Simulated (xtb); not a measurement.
F4V, charge +1, singlet, geometry from GFN2-xTB (such geometries of metal compounds can be far from the true shape) (the multiplicity is a formal guess).

Input for xtb:
```
$ xtb coord --gfn 2 --chrg 1 --json

# file coord
$coord
     -0.0000000000      -0.0000000000      -0.0000000000  v
      1.9990848778       1.3912054503      -1.7425586382  f
      1.4271678456      -1.8357332666       1.8872145841  f
     -1.8789361475      -1.5879248250      -1.7077462547  f
     -1.5473165759       2.0324526224       1.5630903088  f
$end
```

Question: What does this run give for the partial charges in atom order, HOMO-LUMO gap, total energy?

Answer: 
```yaml
partial_charges_in_atom_order: V1 0.74, F2 0.07, F3 0.07, F4 0.07, F5 0.07
HOMO-LUMO gap: 4.21 eV
total_energy: -20.486228 Ha
```
